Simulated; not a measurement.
Cost and result for the atomization energy of CH₅NOZn (`C[O][Zn][NH2]`) (9 atoms, 8 bonds).

| atom | x (Å) | y (Å) | z (Å) |
| --- | --- | --- | --- |
| C1 | 0.532 | 1.457 | 1.171 |
| O2 | -0.235 | 1.174 | 0.036 |
| Zn3 | -0.435 | -0.412 | -0.720 |
| N4 | -0.795 | -1.911 | -1.669 |
| H5 | 0.190 | 0.915 | 2.064 |
| H6 | 0.454 | 2.528 | 1.391 |
| H7 | 1.598 | 1.229 | 1.033 |
| H8 | -1.304 | -2.634 | -1.179 |
| H9 | -0.005 | -2.346 | -2.126 |

The species carries charge 0 and has multiplicity 1. For Zn the d shell is correlated and the shells below it are frozen. Scalar relativity is left out up to krypton. All single points use the PBE0-D4/def2-TZVP geometry. It is one conformer, not always the lowest. Program: an electronic-structure code. All runs use 4 threads of an AMD EPYC 9R45 on a shared host. Times are those of one run each, without the atoms' runs, and a repeat can differ threefold. Electronic energies, without spin–orbit coupling; frozen cores. CCSD(T)/CBS adds CCSD(T) − MP2 in def2-TZVPP to the MP2 limit, and its time is that of the two runs behind it. T1 = 0.016. With those shells the extrapolation isn't a true limit. B3LYP takes the VWN-RPA correlation (the form of Gaussian; ORCA's B3LYP/G).

CCSD(T)/CBS is a level of theory with its own doubt, some kJ/mol a heavy atom from the limit and from the frozen cores, so smaller differences don't rank the functionals.

| level | functions | wall time |
| --- | --- | --- |
| LDA (SPW92)/def2-TZVPP | 227 | 0.4 s |
| BLYP-D4/def2-TZVPP | 227 | 0.65 s |
| PBE-D4/def2-TZVPP (with forces) | 227 | 0.8 s |
| BHLYP-D4/def2-TZVPP | 227 | 0.9 s |
| r2SCAN-D4/def2-TZVPP (with forces) | 227 | 1.2 s |
| r2SCANh-D4/def2-TZVPP | 227 | 1.3 s |
| B3LYP-D4/def2-TZVPP (with forces) | 227 | 1.4 s |
| CCSD(T)/def2-SVP | 98 | 1.5 s |
| B2PLYP/def2-TZVPP | 227 | 1.8 s |
| ωB97M-V/def2-TZVPP (with forces) | 227 | 3.1 s |
| MP2/def2-QZVPP | 421 | 6.5 s |
| CCSD(T)/def2-TZVPP | 227 | 37 s |
| CCSD(T)/CBS(def2) | – | 44 s |

**Question.** What atomization energy does each give, and how far from CCSD(T)/CBS? (An estimate is asked.)

**Answer.** The calculation gave: 
```json
{"level": "LDA (SPW92)/def2-TZVPP", "atomization (kcal/mol)": "813.9", "difference from CCSD(T)/CBS": "112.8", "per bond": "14.1"}
{"level": "BLYP-D4/def2-TZVPP", "atomization (kcal/mol)": "699.0", "difference from CCSD(T)/CBS": "-2.1", "per bond": "-0.3"}
{"level": "PBE-D4/def2-TZVPP (with forces)", "atomization (kcal/mol)": "715.0", "difference from CCSD(T)/CBS": "13.9", "per bond": "1.7"}
{"level": "BHLYP-D4/def2-TZVPP", "atomization (kcal/mol)": "669.9", "difference from CCSD(T)/CBS": "-31.2", "per bond": "-3.9"}
{"level": "r2SCAN-D4/def2-TZVPP (with forces)", "atomization (kcal/mol)": "701.1", "difference from CCSD(T)/CBS": "0.0", "per bond": "0.0"}
{"level": "r2SCANh-D4/def2-TZVPP", "atomization (kcal/mol)": "694.5", "difference from CCSD(T)/CBS": "-6.6", "per bond": "-0.8"}
{"level": "B3LYP-D4/def2-TZVPP (with forces)", "atomization (kcal/mol)": "696.7", "difference from CCSD(T)/CBS": "-4.4", "per bond": "-0.6"}
{"level": "CCSD(T)/def2-SVP", "atomization (kcal/mol)": "648.8", "difference from CCSD(T)/CBS": "-52.3", "per bond": "-6.5"}
{"level": "B2PLYP/def2-TZVPP", "atomization (kcal/mol)": "692.0", "difference from CCSD(T)/CBS": "-9.1", "per bond": "-1.1"}
{"level": "ωB97M-V/def2-TZVPP (with forces)", "atomization (kcal/mol)": "700.8", "difference from CCSD(T)/CBS": "-0.3", "per bond": "0.0"}
{"level": "MP2/def2-QZVPP", "atomization (kcal/mol)": "708.4", "difference from CCSD(T)/CBS": "7.3", "per bond": "0.9"}
{"level": "CCSD(T)/def2-TZVPP", "atomization (kcal/mol)": "679.0", "difference from CCSD(T)/CBS": "-22.1", "per bond": "-2.8"}
{"level": "CCSD(T)/CBS(def2)", "atomization (kcal/mol)": "701.1", "difference from CCSD(T)/CBS": "0.0", "per bond": "0.0"}
```

From BLYP to BHLYP (50 % exact exchange), in def2-TZVPP and without D4, the atomization energy moves by −26.2 kcal/mol: exact exchange takes away binding that semilocal exchange gives to molecules. In def2-TZVPP, CCSD(T) changes the Hartree–Fock value by +208.0 kcal/mol (the triples alone add +11.7 kcal/mol) and MP2 changes it by +223.7 kcal/mol; breaking electron pairs costs correlation energy, which Hartree–Fock lacks. The D4 term adds +4.6 kcal/mol with B3LYP and +2.4 kcal/mol with PBE0; it sums over pairs of atoms, weighted by their polarisabilities, and B3LYP, whose exchange is more repulsive, gets the larger term.
